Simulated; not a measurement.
Reaction (homolysis of the B–N bond): `O=C=NB(F)F` → `F[B]F`• + `[N]=C=O`•

Gas-phase electronic energies from the program, PBE0-D4/def2-TZVP geometries. CBS: MP2 limit from def2 TZ/QZ plus the TZ coupled-cluster correction, frozen cores. This one scheme is used for every species. Functionals use def2-TZVPP. HSE06 is defined as in plane-wave codes. No spin–orbit coupling; open shells (•) take unrestricted orbitals. Each species was taken in one conformer, which may not be the lowest.

CCSD(T)/CBS gives +139.8 kcal/mol.

Another level gave +129.3 kcal/mol. Which?
A. BLYP/def2-TZVPP
B. HSE06-D4/def2-TZVPP
C. LC-ωPBE/def2-TZVPP
D. BHLYP/def2-TZVPP

A. BLYP 129.3, HSE06-D4 137.6, LC-ωPBE 136.5, BHLYP 134.7 kcal/mol.

Largest T1 diagnostic among the species: 0.026.

From BLYP to BHLYP (50 % exact exchange), in def2-TZVPP and without D4, ΔE moves by +5.5 kcal/mol. At CCSD(T), def2-SVP lies −1.0 kcal/mol from the extrapolated value and def2-TZVPP −3.1 kcal/mol.

CCSD(T)/CBS has its own doubt, a few kJ/mol and more with outer-core shells, so smaller differences from it don't rank the levels.

Wall times of runs on species here (3 to 6 atoms): CCSD(T)/def2-SVP single point (3 runs), 1 to 4.7 s each; PBE0-D4/def2-TZVP relaxation (3 runs), 7.5 to 38 s each. They ran on 2 threads (processor not recorded). The program was a development build.
